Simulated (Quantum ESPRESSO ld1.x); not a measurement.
Results of a calculation; reference values are marked as such.
All-electron atom: Am11+ in [Hg] 5f2 6p2 (the NIST ground configuration).

Level of theory: Dirac Kohn-Sham, LDA (Slater exchange, Perdew-Zunger correlation), spin-unpolarised, spherical densities, point nucleus; open shells fill j = l - 1/2 first (ld1.x of Quantum ESPRESSO 7.5).

Energy parts (eV):
| part | energy |
|---|---|
| total | -829289 |
| kinetic | 1037306 |
| electron-nucleus | -2146162 |
| Hartree | 292805 |
| exchange-correlation | -13238 |

Orbitals (lengths in bohr, moments of r in powers of bohr; r(90%) holds 90 % of the orbital's charge):
| orbital | occ. | eigenvalue (eV) | <r^4> | <1/r> | <r> | r(90%) |
|---|---|---|---|---|---|---|
| 1s1/2 | 2 | -125423 | 1.645e-07 | 130.6 | 0.01300 | 0.0242 |
| 2s1/2 | 2 | -23857.3 | 0.00002196 | 33.22 | 0.05374 | 0.0853 |
| 2p1/2 | 2 | -23032.2 | 0.00001245 | 33.08 | 0.04333 | 0.0737 |
| 2p3/2 | 4 | -18538.0 | 0.00002486 | 23.65 | 0.05399 | 0.0878 |
| 3s1/2 | 2 | -6216.63 | 0.0007807 | 12.03 | 0.1402 | 0.207 |
| 3p1/2 | 2 | -5842.21 | 0.0006586 | 11.91 | 0.1314 | 0.199 |
| 3p3/2 | 4 | -4797.87 | 0.001089 | 9.412 | 0.1506 | 0.226 |
| 3d3/2 | 4 | -4213.35 | 0.0006827 | 9.319 | 0.1296 | 0.201 |
| 3d5/2 | 6 | -4005.44 | 0.0007867 | 8.832 | 0.1351 | 0.209 |
| 4s1/2 | 2 | -1743.20 | 0.01558 | 5.162 | 0.3037 | 0.435 |
| 4p1/2 | 2 | -1573.23 | 0.01573 | 5.046 | 0.3014 | 0.437 |
| 4p3/2 | 4 | -1295.91 | 0.02474 | 4.183 | 0.3388 | 0.489 |
| 4d3/2 | 4 | -1027.88 | 0.02540 | 4.009 | 0.3340 | 0.495 |
| 4d5/2 | 6 | -977.430 | 0.02872 | 3.838 | 0.3450 | 0.510 |
| 4f5/2 | 6 | -624.480 | 0.02869 | 3.586 | 0.3308 | 0.511 |
| 4f7/2 | 8 | -610.941 | 0.03041 | 3.522 | 0.3361 | 0.518 |
| 5s1/2 | 2 | -526.341 | 0.2618 | 2.330 | 0.6227 | 0.878 |
| 5p1/2 | 2 | -458.246 | 0.3066 | 2.220 | 0.6440 | 0.915 |
| 5p3/2 | 4 | -388.189 | 0.4762 | 1.901 | 0.7200 | 1.02 |
| 5d3/2 | 4 | -287.748 | 0.7161 | 1.700 | 0.7868 | 1.14 |
| 5d5/2 | 6 | -276.895 | 0.8057 | 1.638 | 0.8109 | 1.17 |
| 5f5/2 | 2 | -164.362 | 2.105 | 1.278 | 1.005 | 1.50 |
| 5f7/2 | 0 | -162.465 | 2.211 | 1.259 | 1.018 | 1.52 |
| 6s1/2 | 2 | -204.536 | 3.948 | 1.098 | 1.241 | 1.73 |
| 6p1/2 | 2 | -180.398 | 5.095 | 1.025 | 1.320 | 1.84 |
| 6p3/2 | 0 | -162.464 | 7.345 | 0.9128 | 1.450 | 2.02 |

The highest occupied level is 5f5/2 at -164.36 eV. The density falls to 0.001 e/bohr^3 at r = 2.54 bohr. For comparison, the ionisation energy in NIST's Atomic Spectra Database is 184 eV (theoretical). In exact Kohn-Sham theory the highest level is minus the ionisation energy; the functional's error, spin-orbit coupling or QED terms that a run lacks, the filling of open shells and the uncertainty of a tabulated value can all part the two.

Beside tabulated values, note that spin-unpolarised runs miss the spin-polarisation part of the exchange energy of open shells.

The calculation behind this took 0.85 s on one thread (processor not recorded).
